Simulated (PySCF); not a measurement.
Geometry:
```
atom   x (Å)   y (Å)   z (Å)
 In1  -0.080   0.158  -2.570
  O2   0.551  -0.137  -0.311
  C3   0.236  -1.324   0.408
  C4  -1.251  -1.498   0.611
  C5   1.114   0.946   0.414
  C6   0.121   1.663   1.300
  H7   0.776  -1.303   1.370
  H8   0.642  -2.164  -0.179
  H9  -1.681  -0.683   1.211
 H10  -1.772  -1.524  -0.358
 H11  -1.450  -2.450   1.127
 H12   1.974   0.570   0.998
 H13   1.516   1.626  -0.351
 H14  -0.247   1.019   2.113
 H15   0.599   2.540   1.762
 H16  -0.741   2.011   0.712
 H17   1.419   0.919  -3.025
 H18  -1.471   1.169  -2.284
 H19  -0.318  -1.543  -2.861
```

How the numbers were obtained: shielding tensors at KT2/pcSseg-1 (def2-TZVP on In) (GIAO), PBE0-D3(BJ)/def2-SVP structure, in PySCF 2.14.0 with density-fitted response routines (scalar relativity only through the core potential, fast rotation and ring inversion assumed for equivalent nuclei, in vacuum, one computed conformer).

Scale: ¹³C (183.22 ppm) and ¹H (31.18 ppm) against TMS; H2O for ¹⁷O (330.66 ppm) (reference shieldings calculated alike).

```
                 atoms  nucleus  count  δ (ppm)
                 C3/C5      ¹³C      2     74.3
H9/H10/H11/H14/H15/H16       ¹H      6     1.29
                    O2      ¹⁷O      1        ?
                 C4/C6      ¹³C      2        ?
           H17/H18/H19       ¹H      3     5.64
         H7/H8/H12/H13       ¹H      4     3.73
```

Q: Estimate the values marked ?.

A: 
- C4/C6: 19.2 ppm, carbon bonded to C, 3 H
- O2: 55.1 ppm, oxygen bonded to 2 C, In

In is described by an effective core potential, so it has no shielding of its own here; spin–orbit effects on the atoms bonded to it, which can be large, are absent, and the values of these neighbours are rough. Shifts are as computed, not scaled to solution data. Of 1309 compounds with measured shifts, 239 miss one by over three times the rms of a fit or turn the order of signals round; such compounds aren't used in these exercises. Experimental scales use liquid or dissolved standards, which lie at an offset from isolated H2O (liquid H2O: subtract about 36 ppm).

Time and hardware: a run of the KT2/pcSseg-1 In:def2-TZVP NMR shielding calculation behind this (19 atoms in its input) needed 39 s of wall time on one thread of Arm Neoverse V2, with a peak memory of 1.1 GiB. The host was shared with other jobs, which can slow a run.
